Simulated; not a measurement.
Relaxation of C2H9B2NO (15 atoms, charge 0, multiplicity 1), to a largest force component of 0.015 eV/Å in at most 40 steps.

Level of theory: RKS LDA/def2-SVP.

```xyz
15
Properties=species:S:1:pos:R:3
C -1.855 -1.495 0.578
B -0.344 -1.511 0.844
C 0.616 -0.467 0.147
O 1.964 -0.736 0.401
B 2.824 0.239 -0.183
N 3.236 1.514 0.533
H -2.415 -1.288 1.527
H -2.194 -2.391 0.108
H -2.136 -0.601 -0.087
H 0.093 -2.344 1.582
H 0.467 -0.609 -0.981
H 0.325 0.538 0.417
H 3.292 0.002 -1.204
H 2.729 1.509 1.468
H 2.829 2.292 -0.042
```

Where does it end, and by what steps?

It converged. After 24 steps the energy has fallen by 1.551 eV; H15 moved furthest, 1.92 Å.

| step | energy less start (eV) | largest force component (eV/Å) | accepted |
| --- | --- | --- | --- |
| 0 | 0.0000 | 3.524 | yes |
| 1 | -0.6392 | 1.940 | yes |
| 2 | -0.8734 | 2.237 | yes |
| 3 | -1.0278 | 1.165 | yes |
| 4 | -1.1329 | 0.795 | yes |
| 5 | -1.2055 | 0.594 | yes |
| 6 | -1.2827 | 0.486 | yes |
| 7 | -1.3811 | 0.251 | yes |
| 8 | -1.4465 | 0.370 | yes |
| 9 | -1.4711 | 0.585 | yes |
| 10 | -1.5233 | 0.238 | yes |
| 11 | -1.5315 | 0.410 | yes |
| 12 | -1.5362 | 0.142 | yes |
| 13 | -1.5425 | 0.145 | yes |
| 14 | -1.5427 | 0.163 | yes |
| 15 | -1.5459 | 0.099 | yes |
| 16 | -1.5464 | 0.172 | yes |
| 17 | -1.5488 | 0.098 | yes |
| 18 | -1.5496 | 0.072 | yes |
| 19 | -1.5505 | 0.053 | yes |
| 20 | -1.5509 | 0.057 | yes |
| 21 | -1.5511 | 0.043 | yes |
| 22 | -1.5513 | 0.022 | yes |
| 23 | -1.5514 | 0.016 | yes |
| 24 | -1.5514 | 0.010 | yes |

```xyz
15
Properties=species:S:1:pos:R:3
C -1.796 -1.866 0.419
B -0.455 -1.268 0.916
C 0.191 -0.066 0.184
O 1.371 0.457 0.709
B 2.481 0.645 -0.050
N 3.629 1.189 0.531
H -2.537 -1.853 1.253
H -1.656 -2.951 0.207
H -2.248 -1.379 -0.472
H 0.098 -1.751 1.896
H 0.317 -0.367 -0.895
H -0.600 0.733 0.123
H 2.477 0.337 -1.240
H 3.665 1.450 1.519
H 4.492 1.342 0.010
```

Time of the run: 78 s on 2 threads of Arm Neoverse N1 (shared host), peak memory 0.16 GiB.
